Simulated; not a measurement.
Values are calculated unless marked as measured or tabulated.
The mean radii <r> (bohr) of the occupied orbitals of an atom or ion are listed with their occupations. Code: a radial shooting solver on a logarithmic mesh with Libxc functionals. Model: scalar-relativistic Kohn-Sham, BLYP, spin-polarised, spherical densities, finite nucleus; Fermi nuclear charge, rms radius of each element as measured or else 0.836 A^(1/3) + 0.57 fm.

orbital  occ.      <r>
1s          2  0.01161
2s          2  0.04858
2p          6  0.04675
3s          2   0.1237
3p          6   0.1292
3d         10   0.1175

Name the element and its charge. Open shells, if any, are filled with parallel spins first.

Answer. Z = 102, nobelium, charge +74: No74+ in [Ar] 3d10. The 1s radius gives Z: for a bare nucleus <r> = (2 gamma + 1)/(2Z) with gamma = sqrt(1 - (Z/c)^2), 0.01145 bohr for Z = 102, and screening makes it slightly larger (0.01161 here). The occupations add up to 28, and the charge is Z minus that.

Time and hardware: the calculation behind this needed 0.18 s of wall time on one thread (processor not recorded).
